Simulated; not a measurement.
The structure below was handed to an optimiser as a first guess. C2H6Cl2Si2, drawn as C[SiH2]C([SiH])(Cl)Cl.

```xyz
12

Cl    -2.6278     0.8051    -0.9796
C     -1.3852    -0.1587    -0.1503
Si     0.3087     0.4540    -0.6578
C      1.6564    -0.5738     0.1306
Cl    -1.5672    -1.8677    -0.6078
Si    -1.6031     0.0177     1.6970
H      0.4345     0.3657    -2.1200
H      0.4647     1.8573    -0.2472
H      1.5439    -1.6334    -0.1772
H      1.5843    -0.4993     1.2349
H      2.6461    -0.1973    -0.1996
H     -1.4553     1.4305     2.0771
```
Charge 0, spin multiplicity 1.

Question: Does this structure survive relaxation with PBE0/def2-TZVP, restricted, and what comes out?

Answer: After 16 energy evaluations the energy has fallen by 68.6 kJ/mol and it rearranges. Against the intended bonding: Newly counted as bonds: Cl1–Si6 (2.97 → 2.38 Å). The end point (C1): minimum.

Final geometry:
Distances (Å): Cl1–C2 1.862, Cl1–Si6 2.380, C2–Si3 1.894, C2–Cl5 1.761, C2–Si6 1.932, Si3–C4 1.865, Si3–H7 1.487, Si3–H8 1.484, C4–H9 1.092, C4–H10 1.092, C4–H11 1.093, Si6–H12 1.528; angles (°): C2–Cl1–Si6 52.5, Cl1–C2–Si3 109.2, Cl1–C2–Cl5 110.4, Cl1–C2–Si6 77.7, Si3–C2–Cl5 111.6, Si3–C2–Si6 125.0, Cl5–C2–Si6 116.4, C2–Si3–C4 108.3, C2–Si3–H7 108.6, C2–Si3–H8 107.1, C4–Si3–H7 110.9, C4–Si3–H8 112.0, H7–Si3–H8 109.7, Si3–C4–H9 110.9, Si3–C4–H10 111.2, Si3–C4–H11 109.9, H9–C4–H10 108.6, H9–C4–H11 108.1, H10–C4–H11 108.0, Cl1–Si6–C2 49.8, Cl1–Si6–H12 89.2, C2–Si6–H12 91.2.

Another start of this set ends 322.9 kJ/mol lower at this level (C=[SiH]C[SiH](Cl)Cl; C1). Bonds are judged by distance (1.2 times the sum of covalent radii, 1.32 for bridging hydrogen, 1.5 where pieces are held stiffly; atoms across a flat four-ring of two O, N, S or halogen bridges, and doubly bridged s-block atoms, are not joined).
